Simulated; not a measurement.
Reactions of BH6NOSi (`NBO[SiH3]`).

Isolated molecules relaxed with PBE0-D4/def2-TZVP; ΔE leaves out vibrations. CCSD(T)/CBS adds triple-zeta CCSD(T) − MP2 to the extrapolated MP2 energy (def2 sets, frozen cores). This one scheme is used for every species. DFT in def2-TZVPP. B3LYP here is the variant with VWN-RPA as its local correlation; programs differ in this. def2 core potentials past Kr. For Cd, Hf outer-core shells are correlated without core-valence functions, which leaves a few kJ/mol of doubt a bond. One conformer a species, not always the lowest.

| reaction | CCSD(T)/CBS(def2) (kJ/mol) |
| --- | --- |
| `NBO[SiH3]` + `OCF` → `FCOBO[SiH3]` + NH₃ | -13 |
| `NBO[SiH3]` + `NCB(O)O` → `NB(N)O[SiH3]` + `CB(O)O` | ? |
| `NBO[SiH3]` + `N=CO` → `NB/N=C/O` + `O[SiH3]` | 53 |
| `NBO[SiH3]` + `[F][Hf]([Cl])([Cl])[Cl]` → `[SiH3]OBCl` + `[NH2][Hf]([F])([Cl])[Cl]` | 108 |
| `NBO[SiH3]` → `BO[SiH2]N` | 56 |
| `NBO[SiH3]` + `[OH][Cd][F]` → `[F][Cd][O][SiH3]` + `NBO` | ? |
| `NBO[SiH3]` + H₂S → `[SiH3]OBS` + NH₃ | 47 |
| `NBO[SiH3]` + BH₃ → `BBN` + `O[SiH3]` | 138 |
| `NBO[SiH3]` + `CC[CH](C)[AlH2]` → `[AlH2][BH]O[SiH3]` + `CCC(C)N` | ? |
| `NBO[SiH3]` + `O[SiH2]F` → `NBO[SiH2]F` + `O[SiH3]` | 2 |

(1) Fill in the missing values. (Best estimate.)

Largest T1 diagnostic: 0.017, for `[OH][Cd][F]`.

Results:

(1) The calculation gave: `NBO[SiH3]` + `NCB(O)O` → `NB(N)O[SiH3]` + `CB(O)O`: -143.2 kJ/mol; `NBO[SiH3]` + `[OH][Cd][F]` → `[F][Cd][O][SiH3]` + `NBO`: -14.7 kJ/mol; `NBO[SiH3]` + `CC[CH](C)[AlH2]` → `[AlH2][BH]O[SiH3]` + `CCC(C)N`: +206.0 kJ/mol.

Wall-clock times of runs on species here (3 to 16 atoms): PBE0-D4/def2-TZVPP single point (26 runs), 0.25 to 7 s each; PBE0-D4/def2-TZVP vibrational analysis (23 runs), 2.9 s to 4 min each. They ran on 2 to 4 threads of various AMD EPYC, Arm Neoverse and Intel Xeon processors (where recorded). Some hosts were shared with other jobs. The program was a development build.
